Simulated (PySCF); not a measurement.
Problem. What does the PBE0-D3(BJ)/def2-SVP structure of `C[C](=O)[GeH2][C](=O)O` look like in three dimensions?

Solution. 
```
atom  x, y, z in Å
C1    -1.8801    0.2665    0.7310
C2    -1.3555   -0.4426   -0.4829
O3    -2.0061   -0.6466   -1.4752
Ge4    0.5648   -1.0453   -0.4377
C5     1.6250    0.5995   -0.0410
O6     1.2542    1.4436    0.7337
O7     2.7793    0.6840   -0.7067
H8    -1.1856    1.0738    1.0151
H9    -1.9070   -0.4393    1.5779
H10   -2.8899    0.6551    0.5377
H11    0.8333   -2.0001    0.7407
H12    0.9679   -1.6811   -1.7716
H13    3.2052    1.5159   -0.4313
```

Any rigid rotation of these coordinates is as good. Atoms count from 1 in this order. O7 (acid hydroxyl oxygen) is bent (angle 106.9°). Of the pairs four or more bonds apart, O6···H8 is among the closest relative to their van der Waals radii: 2.48 Å, 91 % of the sum of Bondi's values. Ge4 (germanium bonded to 2 C and 2 H) is distorted tetrahedral (angles from 105.3° to 112.0°). The 3 C–O bonds span 1.204 Å (C2=O3, drawn double) to 1.335 Å (C5–O7, drawn single), a spread of 0.131 Å.

Bonds between heavy atoms (Å): C1–C2 1.501, C2=O3 1.204, C2–Ge4 2.013, Ge4–C5 1.997, C5=O6 1.204, C5–O7 1.335.

Theory: PBE0-D3(BJ)/def2-SVP geometry optimisation, gas phase in PySCF 2.14.0.

Point group: C1 (no symmetry element, even within 0.4 Å). No PBE0-D3(BJ)/def2-SVP frequencies stand behind this structure, so it isn't proved a minimum. The numbers are those of one conformer (C1–C2–Ge4–C5 -56°, C2–Ge4–C5–O6 39°, Ge4–C5–O7–H 180°).

Cost: the PBE0-D3(BJ)/def2-SVP geometry optimisation behind this (13 atoms in its input) took 98 s of wall time on one thread of Arm Neoverse V2, with a peak memory of 0.57 GiB. The host was shared, so the time is rough.
